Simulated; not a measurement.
Gas-phase electronic energies from the program, PBE0-D4/def2-TZVP geometries. CCSD(T)/CBS is the MP2 limit (def2-TZVPP, def2-QZVPP) plus CCSD(T) − MP2 in def2-TZVPP, frozen cores. DFT in def2-TZVPP. B3LYP here is the variant with VWN-RPA as its local correlation; programs differ in this. Elements past krypton have def2 core potentials. For Sn outer-core shells are correlated without core-valence functions, which leaves a few kJ/mol of doubt a bond. One conformer a species, not always the lowest.

`C[O][Sn][F]` + `[OH][SnH2][F]` → `[F][Sn][F]` + `C[O][SnH2][OH]`  (redistribution)

| level | ΔE (kJ/mol) |
| --- | --- |
| PBE0-D4 | 12.8 |
| B3LYP-D4 | 14.3 |
| ωB97X-V | 11.6 |
| r2SCAN | 15.4 |

Question: What does CCSD(T)/CBS give? (An estimate is asked.)

Answer: the program gave: +11.3 kJ/mol. The listed levels differ from it by 1.5, 3.0, 0.3, 4.1 kJ/mol.

Largest T1 diagnostic among the species: 0.017.

In def2-TZVPP, CCSD(T) changes the Hartree–Fock value by +3.0 kJ/mol (the triples alone add +1.1 kJ/mol) and MP2 changes it by +3.7 kJ/mol.

CCSD(T)/CBS has its own doubt, a few kJ/mol and more with outer-core shells, so smaller differences from it don't rank the levels.

Wall times of runs on species here (3 to 10 atoms): PBE0-D4/def2-TZVPP single point (4 runs), 0.65 to 3.1 s each; PBE0-D4/def2-TZVP vibrational analysis (3 runs), 8 s to 2.2 min each. They ran on 2 to 4 threads of AMD EPYC 7R13 or Arm Neoverse V1. The hosts were shared, and the program was a development build.
